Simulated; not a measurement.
Harmonic frequencies (cm⁻¹) at PBE0-D4/def2-TZVP from the program: 68, 121, 156, 163, 263, 338, 384, 400, 432, 565, 593, 650, 715, 720, 787, 798, 892, 1270, 1443, 1446, 1955, 1978, 2208, 2708, 3049, 3134, 3145.

Each molecule was computed in one conformer, which needn't be the lowest.

Task: Which molecule is it?
A. `S[SiH2][CH2][GaH2]`
B. `C[SiH2][S][GaH2]`
C. `[SiH3][CH](S)[GaH2]`
D. `C[SiH](S)[GaH2]`

Result: D.

Wall-clock times of runs on species here: PBE0-D4/def2-TZVP vibrational analysis (4 runs), 46 s to 2.4 min each. They ran on 2 to 4 threads of various AMD EPYC, Arm Neoverse and Intel Xeon processors, plus one NVIDIA H100 GPU for one of the runs. Shared hosts and GPUs; development build.
